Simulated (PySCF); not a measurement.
## Telling isomers of C$_{5}$H$_{8}$N$_{2}$O$_{2}$Si apart by NMR

PySCF 2.14 calculation with GFN2-xTB structure and GIAO PBE0/pcSseg-1 shieldings; one conformer, no relativistic terms, equivalent nuclei averaged, in vacuum.

δ = σ(ref) − σ, references computed at the same level: 1H (σ = 31.72 ppm) and 13C (σ = 186.93 ppm) vs TMS. Where no couplings were computed, multiplicities follow the n + 1 count of equivalent neighbours, and m marks all less simple cases (inequivalent or close neighbours, rings, F or P nearby). Shifts are as computed. Against solution values, carbons near 30 ppm lie about +3 ppm off and those near 130 ppm about +5 ppm. Of 1309 compounds with measured shifts, 239 miss one by over three times the rms of a fit or turn the order of signals round; such compounds aren't used in these exercises.

(1) Tabulate the signals of `COC(=O)c1cncn1[SiH3]`, `CO[Si@H](C=O)/N=C(/C)C#N`, `C=CCc1nc(O[SiH3])no1` and their relative energies.

(2) What is the quickest way to tell COC(=O)c1cncn1[SiH3] from C=CCc1nc(O[SiH3])no1?

(3) What is the quickest way to tell COC(=O)c1cncn1[SiH3] from CO[Si@H](C=O)/N=C(/C)C#N?

(4) What is the quickest way to tell CO[Si@H](C=O)/N=C(/C)C#N from C=CCc1nc(O[SiH3])no1?

## Answers

(1) 
| SMILES | carbon types | δC | δH | E rel. (kcal/mol) |
| --- | --- | --- | --- | --- |
| COC(=O)c1cncn1[SiH3] | 2×C 2×CH 1×CH3 | 173.0, 149.9, 144.0, 130.9, 54.6 | 8.01 (m, 1H), 7.61 (m, 1H), 5.15 (s, 3H), 4.17 (s, 3H) | 0.0 |
| CO[Si@H](C=O)/N=C(/C)C#N | 2×C 1×CH 2×CH3 | 249.7, 161.3, 117.5, 53.7, 36.3 | 12.17 (d, 1H), 5.14 (d, 1H), 4.24 (s, 3H), 2.60 (s, 3H) | 29.4 |
| C=CCc1nc(O[SiH3])no1 | 2×C 1×CH 2×CH2 | 184.4, 177.6, 141.0, 126.7, 38.3 | 6.18 (m, 1H), 5.74 (m, 1H), 5.55 (m, 1H), 5.10 (s, 3H), 3.69 (d, 2H) | 43.7 |

Energies are electronic energies at PBE0/pcSseg-1 on these geometries, without zero-point or thermal terms, each for the one conformer computed, which needn't be the lowest.

(2) Both give the same number of carbon signals, but DEPT or the intensities differ. The first has a methyl carbon bonded to O (CH3) at 54.6 ppm, the second a terminal =CH2 carbon at 126.7 ppm. Their most deshielded carbons lie at 173.0 and 184.4 ppm. In the proton spectra the most deshielded non-exchanging signals are 8.01 (m, 1H) and 6.18 (m, 1H).

(3) Both give the same number of carbon signals, but DEPT or the intensities differ. The first has an aromatic CH between two ring heteroatoms at 149.9 ppm, the second a carbonyl carbon (CH) at 249.7 ppm. Their most deshielded carbons lie at 173.0 and 249.7 ppm. In the proton spectra the most deshielded non-exchanging signals are 8.01 (m, 1H) and 12.17 (d, 1H).

(4) Both give the same number of carbon signals, but DEPT or the intensities differ. The first has a carbonyl carbon (CH) at 249.7 ppm, the second an alkene CH at 141.0 ppm. Their most deshielded carbons lie at 249.7 and 184.4 ppm. In the proton spectra the most deshielded non-exchanging signals are 12.17 (d, 1H) and 6.18 (m, 1H).

Timing: 3 timed runs behind this (PBE0/pcSseg-1 NMR shielding; inputs of 18 atoms) needed 44 s to 2.3 min of wall time each, on one thread of various Arm Neoverse and Intel Xeon processors. The hosts were shared, so the times are rough.
